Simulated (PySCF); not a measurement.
A PySCF script (with the pyscf-properties extension) for the NMR shieldings of SMILES C#[C][GaH][C](C)(C)CB(F)F, C6H10BF2Ga, on a GFN2-xTB geometry:

```python
import basis_set_exchange as bse
import numpy as np
from pyscf import gto, dft
from pyscf.prop import nmr

atoms = """
C     3.566708    0.608445   -1.629310
C     2.707360    0.680372   -0.782197
Ga    1.295147    0.709626    0.590143
C    -0.399311   -0.448336    0.274304
C    -0.135844   -1.947870    0.114631
C    -1.372376   -0.210187    1.431954
C    -1.026703    0.095290   -1.038035
B    -1.077663    1.653151   -1.013173
F    -0.076426    2.314182   -0.377125
F    -1.968607    2.455656   -1.533571
H     4.320960    0.561250   -2.366668
H     1.548503    1.523202    1.908424
H    -1.045556   -2.483024   -0.166772
H     0.233241   -2.368336    1.050779
H     0.619338   -2.119415   -0.655957
H    -0.946440   -0.591770    2.362138
H    -2.329469   -0.708172    1.261585
H    -1.560889    0.860511    1.558546
H    -0.362383   -0.199571   -1.862516
H    -1.994738   -0.374327   -1.238700
"""
names = dict.fromkeys(["C", "Ga", "B", "F", "H"], "pcSseg-1")
basis = {el: gto.basis.parse(bse.get_basis(n, elements=[el], fmt="nwchem")) for el, n in names.items()}
mol = gto.M(atom=atoms, basis=basis, charge=0, verbose=0)
mf = dft.RKS(mol, xc="PBE0")
mf.grids.level = 2
mf.grids.alignment = dft.numint.BLKSIZE   # the property module wants whole blocks of grid points
mf.conv_tol = 1e-9
mf.kernel()

calc = nmr.RKS(mf)   # GIAO
C = mf.mo_coeff
Co = C[:, mf.mo_occ > 0]
resp = mf.gen_response(singlet=True, hermi=2)
def vind(x):   # induced exchange potential for any number of trial vectors
    d = np.einsum("pi,xij,qj->xpq", C, 2 * x.reshape(-1, C.shape[1], Co.shape[1]), Co, optimize=True)
    return np.einsum("xpq,pi,qj->xij", resp(d - d.transpose(0, 2, 1)), C, Co, optimize=True).ravel()
mo1, _ = nmr.rhf.solve_mo1(calc, with_cphf=vind)
sigma = calc.kernel(mo1)
for i, s in enumerate(sigma):   # ppm
    w = np.linalg.eigvalsh((s + s.T) / 2)
    print("%2d %-2s iso %8.1f  s11 %8.1f  s22 %8.1f  s33 %8.1f" % (i, mol.atom_pure_symbol(i), w.mean(), *w))
```

**Question.** What are the results?

**Answer.** 
```
 0 C  iso     81.7  s11     -3.3  s22     -0.8  s33    249.3
 1 C  iso     89.2  s11    -11.7  s22     -9.6  s33    288.8
 2 Ga iso   1374.5  s11   1257.4  s22   1383.7  s33   1482.4
 3 C  iso    150.9  s11    135.2  s22    156.5  s33    160.9
 4 C  iso    156.4  s11    140.4  s22    143.9  s33    184.9
 5 C  iso    153.7  s11    137.3  s22    141.6  s33    182.1
 6 C  iso    156.4  s11    139.2  s22    148.4  s33    181.6
 7 B  iso     68.8  s11     32.3  s22     76.0  s33     98.1
 8 F  iso    258.1  s11    101.2  s22    308.3  s33    364.8
 9 F  iso    234.1  s11     47.3  s22    286.3  s33    368.7
10 H  iso     29.7  s11     24.3  s22     24.7  s33     40.2
11 H  iso     26.0  s11     20.3  s22     21.0  s33     36.8
12 H  iso     30.6  s11     27.1  s22     28.0  s33     36.8
13 H  iso     30.4  s11     26.1  s22     27.6  s33     37.3
14 H  iso     29.9  s11     24.7  s22     29.0  s33     35.8
15 H  iso     30.0  s11     25.7  s22     27.4  s33     37.0
16 H  iso     30.7  s11     27.3  s22     27.9  s33     36.7
17 H  iso     30.4  s11     25.9  s22     29.4  s33     35.9
18 H  iso     29.9  s11     26.2  s22     28.4  s33     35.0
19 H  iso     30.7  s11     27.1  s22     28.9  s33     36.2
```

These numbers come from an equivalent density-fitted implementation of the same equations, which agrees with the script to about 0.01 ppm for H and up to a few tenths of a ppm for heavy atoms, so last digits may differ.

Relativistic effects, spin–orbit coupling among them, are left out; they matter for Ga and for the light atoms bonded to it.

Size and cost of the density-fitted run: 244 basis functions, 2.3 min wall time on 1 thread of an Arm Neoverse N1, shared host; peak memory 1.2 GiB.
